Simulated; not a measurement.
Kinetic energies: the exact non-interacting value of the Kohn-Sham orbitals and orbital-free approximations, as 100 (|E| - |E exact|)/|E exact|, negative where the magnitude is too small. Species: Ti4+ [Ar]; Rg [Rn] 5f14 6d10 7s1; Cm92+ [He] 2s2; Rf3+ [Rn] 5f14 7s1. All-electron calculation, non-relativistic Kohn-Sham, r2SCAN, spin-polarised, spherical densities, point nucleus; meta-GGA in the generalised Kohn-Sham scheme. Program: a radial shooting solver on a logarithmic mesh with Libxc functionals. Every spin shell is full or empty, so the densities are truly spherical. Functionals are evaluated on that one density, not self-consistently.

| functional | Ti4+ | Rg | Cm92+ | Rf3+ |
|---|---|---|---|---|
| exact (hartree) | 845.275 | 40075.5 | 11369.5 | 34334.5 |
| Thomas-Fermi | -6.84 | -4.14 | -11.33 | -4.22 |
| von Weizsacker | -44.58 | -68.30 | -13.97 | -67.59 |
| TF + vW/5 | +4.24 | +2.20 | +5.88 | +2.26 |
| APBEK | +0.16 | +0.06 | -1.67 | +0.06 |
| revAPBEK | +0.46 | +0.17 | -0.94 | +0.18 |
| Perdew 92 | -0.67 | -0.61 | -1.75 | -0.62 |
| Thakkar | -0.27 | -0.85 | -1.56 | -0.83 |
| LKT | +27.18 | +14.09 | +47.47 | +14.44 |
| PG1 | +21.80 | +10.95 | +40.46 | +11.23 |
| DePristo-Kress | -0.01 | -0.19 | -2.80 | -0.19 |

Time and hardware: 4 timed runs behind this needed 0.04 to 0.27 s of wall time each, on one thread (processor not recorded).
